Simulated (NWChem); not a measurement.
```
              SMILES   formula  geometry optimised at
-  -----------------  --------  ---------------------
A            CS[Te]N   CH5NSTe          PBE0/def2-SVP
B  [OH][Be][O][SiH3]  BeSiH4O2          PBE0/def2-SVP
C       c1(ccccc1)Cl    C6H5Cl          PBE0/def2-SVP
D       O[Te]O[SiH3]  SiH4TeO2          PBE0/def2-SVP
```

Task: Rank by vertical ionisation energy (ΔSCF), lowest first, as NWChem gives it at CAM-B3LYP/def2-SVP; def2 core potentials past Kr. Flexible species stand in one conformer each, which need not be the lowest.

Result: A (8.34 eV), D (8.60 eV), C (9.06 eV), B (10.90 eV)
